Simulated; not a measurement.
Species: Sg7+. Configuration: [Rn] 5f13 (the NIST ground configuration).

Method: scalar-relativistic Kohn-Sham, SCAN, spin-polarised, spherical densities, finite nucleus; open shells are filled with parallel spins first (spin-orbit coupling, left out, can overturn this in heavy ions); meta-GGA in the generalised Kohn-Sham scheme; Fermi nuclear charge, rms radius 5.97 fm (estimated from 0.836 A^(1/3) + 0.57 fm); computed with a radial shooting solver on a logarithmic mesh with Libxc functionals.

Energy parts (eV):
part                       energy
total                 -1100682.48
kinetic                1394633.48
electron-nucleus      -2868498.73
Hartree                 389837.58
exchange-correlation    -16654.81

Orbitals (lengths in bohr, moments of r in powers of bohr; r(90%) holds 90 % of the orbital's charge):
orbital  occ.  eigenvalue (eV)      <r^2>  <1/r>      <r>  r(90%)
1s up       1        -165957.9  0.0001702  163.2  0.01087  0.0205
1s down     1        -165957.9  0.0001702  163.2  0.01087  0.0205
2s up       1        -33015.14   0.002490  38.59  0.04556  0.0718
2s down     1        -33015.13   0.002490  38.59  0.04556  0.0718
2p up       3        -25748.56   0.002455  29.10  0.04465  0.0734
2p down     3        -25748.54   0.002455  29.10  0.04465  0.0734
3s up       1        -8791.656    0.01607  13.94   0.1183   0.174
3s down     1        -8791.490    0.01607  13.94   0.1183   0.174
3p up       3        -6830.083    0.01852  11.36   0.1262   0.189
3p down     3        -6829.880    0.01852  11.36   0.1262   0.189
3d up       5        -5491.336    0.01571  10.31   0.1160   0.179
3d down     5        -5491.142    0.01571  10.31   0.1160   0.179
4s up       1        -2503.416    0.07220  6.104   0.2529   0.361
4s down     1        -2503.272    0.07220  6.103   0.2529   0.361
4p up       3        -1865.693    0.08852  5.122   0.2792   0.402
4p down     3        -1865.574    0.08851  5.122   0.2792   0.402
4d up       5        -1353.142    0.09561  4.600   0.2885   0.425
4d down     5        -1352.993    0.09560  4.600   0.2885   0.425
4f up       7        -856.9416    0.08823  4.249   0.2762   0.421
4f down     7        -856.6982    0.08821  4.249   0.2762   0.421
5s up       1        -678.9001     0.2867  2.852   0.5066   0.712
5s down     1        -678.0329     0.2863  2.855   0.5063   0.712
5p up       3        -471.2744     0.3746  2.390   0.5781   0.818
5p down     3        -470.1537     0.3743  2.392   0.5778   0.818
5d up       5        -289.2759     0.4895  2.034   0.6574   0.949
5d down     5        -288.1321     0.4897  2.034   0.6575   0.949
5f up       7        -121.6147     0.8057  1.566   0.8303    1.27
5f down     6        -120.7070     0.8098  1.563   0.8322    1.27
6s up       1        -179.2228      1.255  1.266    1.062    1.49
6s down     1        -178.7876      1.258  1.262    1.064    1.50
6p up       3        -126.0979      1.850  1.003    1.291    1.82
6p down     3        -125.8591      1.852  1.002    1.291    1.82

The highest occupied level is 5f down at -120.71 eV. For comparison, the ionisation energy in NIST's Atomic Spectra Database is 122 eV (theoretical). In exact Kohn-Sham theory the highest level is minus the ionisation energy, but local and semilocal functionals leave it too shallow, through self-interaction and a potential that decays too fast; potentials with the right tail come closer. The spin density at the nucleus is -5.82 e/bohr^3 (1s 0.09, 2s -2.78, 3s -10.60, 4s 12.18, 5s -58.88, 6s 54.15). Summed over all electrons, <r^2> = 35.02 bohr^2, which gives a Langevin (diamagnetic) susceptibility term of -27.7 x 10^-6 cm^3/mol.

Time and hardware: the calculation behind this took 0.3 s on one thread (processor not recorded).
